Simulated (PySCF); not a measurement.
# Fine-structure interval of Es⁹⁰⁺ by level of theory

Es⁹⁰⁺ [He] 2s2 2p5 [2p1/2^2 2p3/2^3, M_J = 3/2] → Es⁹⁰⁺ [He] 2s2 2p5 [2p1/2^1 2p3/2^4, M_J = 1/2], as a difference of total energies. All numbers are calculated (PySCF 2.14, the two-component X2C-1e Hamiltonian, in an even-tempered Gaussian basis (16 s from 94 bohr⁻², ratio 2.4; 14 p from 120 bohr⁻², ratio 2.4; 5 d from 410 bohr⁻², ratio 2.6; 4 f from 610 bohr⁻², ratio 2.6)). Correlated levels: nothing frozen; the 26 highest virtual spinors dropped. "Screened" scales the spin-orbit matrix elements by Boettger's factors to mimic the two-electron term; Breit and QED terms are absent.

```tsv
method	fine-structure interval (cm⁻¹)
GHF (screened spin-orbit)	46027000
GMP2 (screened spin-orbit)	46030000
GHF (bare spin-orbit)	47250000
```
